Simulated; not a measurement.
Species: Fm1.5+. Configuration: [Rn] 5f10.5 6d2 (fractional occupations, a model configuration). Method: Dirac Kohn-Sham, PBE, spin-unpolarised, spherical densities, point nucleus; open shells are shared between the two j in proportion to 2j + 1; computed with a radial shooting solver on a logarithmic mesh with Libxc functionals.

Normalised radial functions P(r) = r R(r) (large component), r in bohr:

```
   r/bohr * 6d5/2 (the largest magnitude, 0.659, reaches the edge; | marks zero)
 0.002782                             *
 0.003801                             *
 0.005193                             *
 0.007094                             *
 0.009614                             *
  0.01313                             *
  0.01794                             |*
  0.02451                             |*
  0.03349                             | *
  0.04575                             |   *
  0.06251                             |    *
  0.08539                             |    *
   0.1167                             |  *
   0.1581                           * |
    0.216                      *      |
   0.2951                       *     |
   0.4031                             |  *
   0.5507                             |          *
   0.7524                             |       *
    1.028                       *     |
    1.404         *                   |
    1.918  *                          |
      2.6    *                        |
    3.552           *                 |
    4.852                    *        |
    6.629                          *  |
    9.057                            *|
```

6d5/2: eigenvalue -10.866 eV, 3 radial nodes at r = 0.141, 0.367, 0.917 bohr, <r> = 2.65 bohr, 90 % of the charge inside 4.10 bohr.

The run behind this needed 0.25 s on one thread (processor not recorded).
